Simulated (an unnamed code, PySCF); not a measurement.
C3H7BeI, SMILES C[CH](C)[Be][I]. Atoms are numbered in the order given.

```xyz
12

Be    -0.6836    -0.1968    -0.4057
I      0.8940     0.6596     0.8408
C     -1.8971    -0.8588    -1.3669
C     -2.2294    -2.3180    -0.9919
C     -1.6034    -0.7308    -2.8761
H     -2.8025    -0.2505    -1.1554
H     -3.0697    -2.7065    -1.5966
H     -1.3714    -2.9887    -1.1714
H     -2.5130    -2.4262     0.0682
H     -1.4324     0.3139    -3.1847
H     -2.4429    -1.1179    -3.4827
H     -0.7086    -1.3084    -3.1659
```

Geometry: B3LYP-D3(BJ)/def2-SVP. The structure was generated by enumeration; whether it is a known compound was not checked. The def2 effective core potentials stand for the cores of I; spin–orbit coupling is left out. One conformer was computed; it need not be the lowest.

Two levels are set side by side: PBE-D3(BJ)/def2-SVP (unnamed code) and B3LYP-D3(BJ)/def2-SVP (unnamed code). Each level has its own optimised geometry; the coordinates shown are those of the second. Frequencies come from the Hessian of PySCF at each geometry. Differences are taken from unrounded values.

| quantity | B3LYP-D3(BJ) | PBE-D3(BJ) | PBE-D3(BJ) minus B3LYP-D3(BJ) |
|---|---|---|---|
| mean bond length (Å) | 1.335 | 1.342 | 0.006 |
| bond Be1–I2 (Å) | 2.185 | 2.190 | 0.004 |
| bond Be1–C3 (Å) | 1.684 | 1.692 | 0.009 |
| bond C3–C4 (Å) | 1.543 | 1.544 | 0.001 |
| bond C3–C5 (Å) | 1.543 | 1.544 | 0.001 |
| bond C3–H6 (Å) | 1.111 | 1.119 | 0.008 |
| bond C4–H7 (Å) | 1.106 | 1.114 | 0.008 |
| bond C4–H8 (Å) | 1.104 | 1.111 | 0.007 |
| bond C4–H9 (Å) | 1.103 | 1.110 | 0.007 |
| bond C5–H10 (Å) | 1.103 | 1.110 | 0.007 |
| bond C5–H11 (Å) | 1.106 | 1.114 | 0.008 |
| bond C5–H12 (Å) | 1.104 | 1.111 | 0.007 |
| highest harmonic wavenumber (cm⁻¹) | 3090 | 3041 | -49 |
| mean harmonic wavenumber (cm⁻¹) | 1385 | 1350 | -35 |
| zero-point energy (kcal/mol) | 59.38 | 57.90 | -1.48 |

Exact exchange shortens and stiffens bonds; PBE has none. Differences between two approximate levels are no errors against the true value.
